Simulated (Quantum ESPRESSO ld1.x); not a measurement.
Values are calculated unless marked as measured or tabulated.
Problem. The mean radii <r> (bohr) of the occupied orbitals of an atom or ion are listed with their occupations. Level of theory: Dirac Kohn-Sham, relativistic LDA (MacDonald-Vosko exchange, VWN5 correlation), spin-unpolarised, spherical densities, point nucleus (ld1.x of Quantum ESPRESSO 7.5).

orbital  occ.      <r>
1s1/2       2  0.01264
2s1/2       2  0.05220
2p1/2       2  0.04199
2p3/2       4  0.05287
3s1/2       2   0.1362
3p1/2       2   0.1276
3p3/2       4   0.1471
3d3/2       4   0.1263
3d5/2       6   0.1320
4s1/2       2   0.2944
4p1/2       2   0.2919
4p3/2       4   0.3297
4d3/2       4   0.3239
4d5/2       6   0.3349
4f5/2       6   0.3191
4f7/2       8   0.3244
5s1/2       2   0.6020
5p1/2       2   0.6220
5p3/2       4   0.7011
5d3/2       4   0.7688
5d5/2       6   0.7955
6s1/2       2    1.283
6p1/2       2    1.399
6p3/2       4    1.593
5f5/2       6    1.066

Name the element and its charge. Open shells, if any, fill j = l - 1/2 first.

Solution. Z = 97, berkelium, charge +5: Bk5+ in [Rn] 5f6. The 1s radius gives Z: for a bare nucleus <r> = (2 gamma + 1)/(2Z) with gamma = sqrt(1 - (Z/c)^2), 0.01244 bohr for Z = 97, and screening makes it slightly larger (0.01264 here). The occupations add up to 92, and the charge is Z minus that.

Timing: the run behind this took 1 s (wall time) on one thread (processor not recorded).
